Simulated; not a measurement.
Geometry optimisation, DFT PBEsol, scalar-relativistic, plane waves, PAW.

The input (input.yaml):

```yaml
crystal:
  lattice:
    - [0.0, 5.43, 5.43]
    - [5.43, 0.0, 5.43]
    - [5.43, 5.43, 0.0]
  atoms:
    - { symbol: Si, position: [0.0, 0.0, 0.0] }
    - { symbol: Si, position: [0.125, 0.125, 0.125] }
    - { symbol: Si, position: [0.0, 0.0, 0.5] }
    - { symbol: Si, position: [0.125, 0.125, 0.625] }
    - { symbol: Si, position: [0.0, 0.5, 0.0] }
    - { symbol: Si, position: [0.125, 0.625, 0.125] }
    - { symbol: Si, position: [0.0, 0.5, 0.5] }
    - { symbol: Si, position: [0.125, 0.625, 0.625] }
    - { symbol: Si, position: [0.5, 0.0, 0.0] }
    - { symbol: Si, position: [0.625, 0.125, 0.125] }
    - { symbol: Si, position: [0.5, 0.0, 0.5] }
    - { symbol: Si, position: [0.625, 0.125, 0.625] }
    - { symbol: Si, position: [0.5, 0.5, 0.0] }
    - { symbol: Si, position: [0.625, 0.625, 0.125] }
    - { symbol: Si, position: [0.5, 0.5, 0.5] }
    - { symbol: Si, position: [0.625, 0.625, 0.625] }
    - { symbol: F, position: [0.24277305, 1.25762246, 0.2438656] }
total_charge: -1
basis:
  ecutwfc: 420.0
kpoints:
  mp_grid: { grid: [2, 2, 2] }
hamiltonian:
  xc: pbesol
  pseudopotentials: { kind: paw, paw: { folder: soft_1 } }
scf:
  occupations: { method: gaussian, width: 0.05 }
  lower_state_search: "off"
relax:
  f_tol: 0.03
  max_steps: 60
  adjacent_minimum: "off"
output:
  write_density: true
  write_potential: true
  elf: true
  volumetric_format: npy
```

Command:

```bash
$ dft run input.yaml --threads 1 --pin off --max-ram 3072MiB --backend cpu --events-out ev --progress --plain --runs-dir out
```

Question: Where does it end, and by what steps?

Answer: The run converged. Limits of this set-up: PAW files made for another functional, a small cell, in which the defect meets its images, a typed lattice constant that wasn't relaxed here, charged cell in a uniform background, uncorrected. After 3 steps the energy has fallen by 0.025 eV; F17 moved furthest, 0.07 Å.

```tsv
step	energy less start (eV)	largest force component (eV/Å)	accepted
0	0.0000	0.222	yes
1	-0.0216	0.079	yes
2	-0.0237	0.038	yes
3	-0.0245	0.002	yes
```

```xyz
17
Lattice="0.0000 5.4300 5.4300 5.4300 0.0000 5.4300 5.4300 5.4300 0.0000" Properties=species:S:1:pos:R:3
Si 0.000 -0.002 0.000
Si 1.357 1.352 1.357
Si 2.716 2.711 -0.009
Si 4.076 4.071 1.355
Si 2.715 -0.014 2.715
Si 4.073 1.353 4.073
Si 5.440 2.711 2.714
Si 6.800 4.056 4.061
Si -0.008 2.711 2.716
Si 1.355 4.071 4.075
Si 2.716 5.434 2.715
Si 4.061 6.795 4.061
Si 2.715 2.711 5.439
Si 4.061 4.056 6.800
Si 5.431 5.425 5.430
Si 6.800 6.795 6.800
F 8.146 2.709 8.146
```

Whether the end is a true minimum wasn't checked by a vibrational analysis.

Run time: 67 s on 1 thread of Intel(R) Xeon(R) Processor @ 2.50GHz (Skylake/Cascade Lake), on a shared host, peak memory 0.56 GiB.
